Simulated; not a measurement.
**Worked example: SnH(CH3)2(OH) + CH8O2Si2 → SnH(CH3)(OH)2 + C2H10OSi2**

Species: SnH(CH3)2(OH), singlet; CH8O2Si2 `CO[SiH](O)[SiH3]`, singlet; SnH(CH3)(OH)2, singlet; C2H10OSi2 `CO[SiH](C)[SiH3]`, singlet. The partners trade CH3 for OH: Sn–CH3 and Si–OH bonds give way to Sn–OH and Si–CH3.

Shapes, held fixed at every level: PBE0-D4/def2-TZVP. Flexible molecules stand in one conformer, not always the lowest. Programs: an electronic-structure code. Electronic energies: no zero-point or thermal term.

At CCSD(T)/def2-TZVPP; 1 Eh = 2625.50 kJ/mol:

| species | energy (Eh) |
| --- | --- |
| SnH(CH3)2(OH) | -369.687058 |
| CH8O2Si2 | -771.293279 |
| SnH(CH3)(OH)2 | -405.604624 |
| C2H10OSi2 | -735.353039 |

Problem. Work out ΔE of the reaction at this level.

Solution. 
1. Products less reactants: (-405.604624) + (-735.353039) − [(-369.687058) + (-771.293279)] = 0.022674 Eh = +59.5 kJ/mol.

Other levels give +49.2 (PBE-D4/def2-TZVPP) to +62.9 kJ/mol (HF/def2-TZVPP). No measured value is set beside it here. For atoms past krypton def2 sets carry core potentials with scalar relativity. Outer-core shells of Sn are correlated, in sets that cover them unevenly.

Time and hardware: 27 timed runs behind this (inputs of 10 to 15 atoms) took 1.8 s to 5.9 min of wall time each (median 6.5 s), on 2 to 4 threads of AMD EPYC 7R13 or Arm Neoverse V1 (where recorded), plus one NVIDIA H100 GPU for 6 of the runs. Some hosts and some GPUs were shared, and the program was a development build.
